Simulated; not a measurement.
Fm XCII, configuration [He] 2s2 2p5 (the NIST ground configuration).

Method: Dirac Kohn-Sham, PBE, spin-unpolarised, spherical densities, point nucleus; open shells are shared between the two j in proportion to 2j + 1; computed with a radial shooting solver on a logarithmic mesh with Libxc functionals.

Energy parts (eV):
total: -571933.80
kinetic: 806708.18
electron-nucleus: -1401413.39
Hartree: 28087.41
exchange-correlation: -5316.00

Orbitals (lengths in bohr, moments of r in powers of bohr; r(90%) holds 90 % of the orbital's charge):
orbital     occ.  eigenvalue (eV)  r(90%)
1s1/2          2        -153407.4  0.0224
2s1/2          2        -37495.03  0.0773
2p1/2    1.66667        -36785.38  0.0662
2p3/2    3.33333        -30675.26  0.0804

The highest occupied level is 2p3/2 at -30675 eV. The density falls to 0.001 e/bohr^3 at r = 0.23 bohr. Summed over all electrons, <r^2> = 0.01930 bohr^2, which gives a Langevin (diamagnetic) susceptibility term of -0.0153 x 10^-6 cm^3/mol. For comparison, the ionisation energy in NIST's Atomic Spectra Database is 30800 eV (theoretical). In exact Kohn-Sham theory the highest level is minus the ionisation energy, but local and semilocal functionals leave it too shallow, through self-interaction and a potential that decays too fast; potentials with the right tail come closer.

Beside tabulated values, note that spin-unpolarised runs miss the spin-polarisation part of the exchange energy of open shells.

Cost: the calculation behind this took 0.04 s of wall time on one thread (processor not recorded).
